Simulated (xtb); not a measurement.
xtb input (GFN2-xTB):

```bash
xtb mol.xyz --gfn 2 --sp --chrg 1 --uhf 1
```
mol.xyz:
```
11

C     -1.69173593     0.42004241     0.04354986
C     -0.57242038    -0.54087570    -0.37643425
Si     1.14325088     0.02544323     0.14771334
H     -2.67078774     0.05853436    -0.27751250
H     -1.72509765     0.54115207     1.12840267
H     -1.54811848     1.41150137    -0.39127115
H     -0.74895705    -1.53474726     0.04598532
H     -0.57322546    -0.67053338    -1.46297575
H      1.45450011     1.34800386    -0.45049762
H      1.21284215     0.15957680     1.62455602
H      2.17826974    -0.94469323    -0.28736740
```

Output:

```
           -------------------------------------------------
          |                Calculation Setup                |
           -------------------------------------------------

           -------------------------------------------------
          |                 G F N 2 - x T B                 |
           -------------------------------------------------

        Reference                      10.1021/acs.jctc.8b01176
      * Hamiltonian:
        H0-scaling (s, p, d)           1.850000    2.230000    2.230000
        zeta-weighting                 0.500000
      * Dispersion:
        s8                             2.700000
        a1                             0.520000
        a2                             5.000000
        s9                             5.000000
      * Repulsion:
        kExp                           1.500000    1.000000
        rExp                           1.000000
      * Coulomb:
        alpha                          2.000000
        third order                    shell-resolved
        anisotropic                    true
        a3                             3.000000
        a5                             4.000000
        cn-shift                       1.200000
        cn-exp                         4.000000
        max-rad                        5.000000

          ...................................................
          :                      SETUP                      :
          :.................................................:
          :  # basis functions                  26          :
          :  # atomic orbitals                  25          :
          :  # shells                           15          :
          :  # electrons                        19          :
          :  max. iterations                   250          :
          :  Hamiltonian                  GFN2-xTB          :
          :  restarted?                      false          :
          :  GBSA solvation                  false          :
          :  PC potential                    false          :
          :  electronic temp.          300.0000000     K    :
          :  accuracy                    1.0000000          :
          :  -> integral cutoff          0.2500000E+02      :
          :  -> integral neglect         0.1000000E-07      :
          :  -> SCF convergence          0.1000000E-05 Eh   :
          :  -> wf. convergence          0.1000000E-03 e    :
          :  Broyden damping             0.4000000          :
          :  net charge                          1          :
          :  unpaired electrons                  1          :
          ...................................................

 iter      E             dE          RMSdq      gap      omega  full diag
   1     -9.6233638 -0.962336E+01  0.649E+00    7.03       0.0  T
   2     -9.6938762 -0.705123E-01  0.246E+00    6.14       1.0  T
   3     -9.6883514  0.552478E-02  0.197E+00    5.77       1.0  T
   4     -9.7035450 -0.151936E-01  0.165E+00    6.20       1.0  T
   5     -9.7039030 -0.358004E-03  0.126E+00    6.22       1.0  T
   6     -9.7006125  0.329053E-02  0.781E-01    5.99       1.0  T
   7     -9.7033830 -0.277044E-02  0.579E-01    6.12       1.0  T
   8     -9.7041047 -0.721767E-03  0.132E-01    6.14       1.0  T
   9     -9.7041150 -0.102706E-04  0.948E-02    6.14       1.0  T
  10     -9.7041163 -0.134866E-05  0.419E-02    6.14       1.0  T
  11     -9.7041256 -0.922250E-05  0.196E-02    6.14       1.5  T
  12     -9.7041250  0.545067E-06  0.183E-02    6.14       1.6  T
  13     -9.7041266 -0.158341E-05  0.108E-03    6.14      27.9  T
  14     -9.7041266  0.432957E-07  0.306E-03    6.14       9.9  T
  15     -9.7041266 -0.423037E-07  0.856E-04    6.14      35.2  T
  16     -9.7041266 -0.192242E-08  0.789E-05    6.14     382.2  T

   *** convergence criteria satisfied after 16 iterations ***

         #    Occupation            Energy/Eh            Energy/eV
      -------------------------------------------------------------
         1        2.0000           -0.9522632             -25.9124
       ...           ...                  ...                  ...
         4        2.0000           -0.7133084             -19.4101
         5        2.0000           -0.6973956             -18.9771
         6        2.0000           -0.6758748             -18.3915
         7        2.0000           -0.6464609             -17.5911
         8        1.9560           -0.6243262             -16.9888
         9        1.9366           -0.6239596             -16.9788
        10        1.1075           -0.6193911             -16.8545 (HOMO)
        11                         -0.3937715             -10.7151 (LUMO)
        12                         -0.3905424             -10.6272
        13                         -0.3867436             -10.5238
        14                         -0.3074288              -8.3656
        15                         -0.2988735              -8.1328
       ...                                ...                  ...
        25                          0.4644573              12.6385
      -------------------------------------------------------------
                  HL-Gap            0.2256195 Eh            6.1394 eV
             Fermi-level           -0.5639917 Eh          -15.3470 eV

 SCC (total)                   0 d,  0 h,  0 min,  0.005 sec
 SCC setup                      ...        0 min,  0.000 sec (  1.586%)
 Dispersion                     ...        0 min,  0.000 sec (  0.919%)
 classical contributions        ...        0 min,  0.000 sec (  0.365%)
 integral evaluation            ...        0 min,  0.001 sec ( 13.199%)
 iterations                     ...        0 min,  0.003 sec ( 57.683%)
 molecular gradient             ...        0 min,  0.001 sec ( 24.625%)
 printout                       ...        0 min,  0.000 sec (  1.478%)

         :::::::::::::::::::::::::::::::::::::::::::::::::::::
         ::                     SUMMARY                     ::
         :::::::::::::::::::::::::::::::::::::::::::::::::::::
         :: total energy              -9.571491080308 Eh    ::
         :: gradient norm              0.093458548607 Eh/a0 ::
         :: HOMO-LUMO gap              6.139420275028 eV    ::
         ::.................................................::
         :: SCC energy                -9.704123378842 Eh    ::
         :: -> isotropic ES            0.109373186787 Eh    ::
         :: -> anisotropic ES         -0.008651208021 Eh    ::
         :: -> anisotropic XC          0.006437213196 Eh    ::
         :: -> dispersion             -0.003797587998 Eh    ::
         :: repulsion energy           0.132632298534 Eh    ::
         :: add. restraining           0.000000000000 Eh    ::
         :: total charge               1.000000000000 e     ::
         :::::::::::::::::::::::::::::::::::::::::::::::::::::

           -------------------------------------------------
          |                Property Printout                |
           -------------------------------------------------

    * Orbital Energies and Occupations

         #    Occupation            Energy/Eh            Energy/eV
      -------------------------------------------------------------
         1        2.0000           -0.9522632             -25.9124
         2        2.0000           -0.8180358             -22.2599
         3        2.0000           -0.7703756             -20.9630
         4        2.0000           -0.7133084             -19.4101
         5        2.0000           -0.6973956             -18.9771
         6        2.0000           -0.6758748             -18.3915
         7        2.0000           -0.6464609             -17.5911
         8        1.9560           -0.6243262             -16.9888
         9        1.9366           -0.6239596             -16.9788
        10        1.1075           -0.6193911             -16.8545 (HOMO)
        11                         -0.3937715             -10.7151 (LUMO)
        12                         -0.3905424             -10.6272
        13                         -0.3867436             -10.5238
        14                         -0.3074288              -8.3656
        15                         -0.2988735              -8.1328
        16                         -0.0883796              -2.4049
        17                         -0.0538505              -1.4653
        18                         -0.0376036              -1.0232
        19                         -0.0062933              -0.1712
        20                          0.0234675               0.6386
        21                          0.0702410               1.9114
       ...                                ...                  ...
        25                          0.4644573              12.6385
      -------------------------------------------------------------
                  HL-Gap            0.2256195 Eh            6.1394 eV
             Fermi-level           -0.5639917 Eh          -15.3470 eV

     #   Z          covCN         q      C6AA      α(0)
     1   6 C        3.762    -0.126    22.953     6.829
     2   6 C        3.700    -0.092    22.434     6.774
     3  14 Si       3.628     0.534    96.895    18.885
     4   1 H        0.924     0.178     1.215     1.723
     5   1 H        0.924     0.110     1.695     2.036
     6   1 H        0.924     0.110     1.695     2.036
     7   1 H        0.924     0.117     1.637     2.001
     8   1 H        0.924     0.117     1.637     2.001
     9   1 H        0.912     0.016     2.803     2.619
    10   1 H        0.912     0.016     2.803     2.619
    11   1 H        0.912     0.019     2.747     2.592

 Mol. C6AA /au·bohr⁶  :        924.394957
 Mol. C8AA /au·bohr⁸  :      29611.195414
 Mol. α(0) /au        :         50.115775

Wiberg/Mayer (AO) data.
largest (>0.10) Wiberg bond orders for each atom

 ---------------------------------------------------------------------------
     #   Z sym  total        # sym  WBO       # sym  WBO       # sym  WBO
 ---------------------------------------------------------------------------
     1   6 C    3.946 --     2 C    1.136     6 H    0.956     5 H    0.956
                             4 H    0.831
     2   6 C    3.767 --     1 C    1.136     7 H    0.949     8 H    0.949
                             3 Si   0.602
     3  14 Si   3.243 --     9 H    0.850    10 H    0.850    11 H    0.844
                             2 C    0.602
     4   1 H    0.939 --     1 C    0.831
     5   1 H    0.984 --     1 C    0.956
     6   1 H    0.984 --     1 C    0.956
     7   1 H    0.980 --     2 C    0.949
     8   1 H    0.980 --     2 C    0.949
     9   1 H    0.951 --     3 Si   0.850
    10   1 H    0.951 --     3 Si   0.850
    11   1 H    0.958 --     3 Si   0.844
 ---------------------------------------------------------------------------

Topologies differ in total number of bonds
Writing topology from bond orders to xtbtopo.mol

molecular dipole:
                 x           y           z       tot (Debye)
 q only:       -0.061      -0.031      -0.025
   full:       -0.321      -0.174      -0.137       0.992
molecular quadrupole (traceless):
                xx          xy          yy          xz          yz          zz
 q only:        6.797      -0.652      -3.099       0.894       0.487      -3.698
  q+dip:        5.091      -0.818      -2.322       0.472       0.285      -2.769
   full:        6.546      -0.323      -2.970       1.046       0.564      -3.576

           -------------------------------------------------
          | TOTAL ENERGY               -9.571491080308 Eh   |
          | GRADIENT NORM               0.093458548607 Eh/α |
          | HOMO-LUMO GAP               6.139420275028 eV   |
           -------------------------------------------------

------------------------------------------------------------------------
Note: The following floating-point exceptions are signalling: IEEE_UNDERFLOW_FLAG IEEE_DENORMAL
normal termination of xtb
------------------------------------------------------------------------
 total:
 SCF:
```
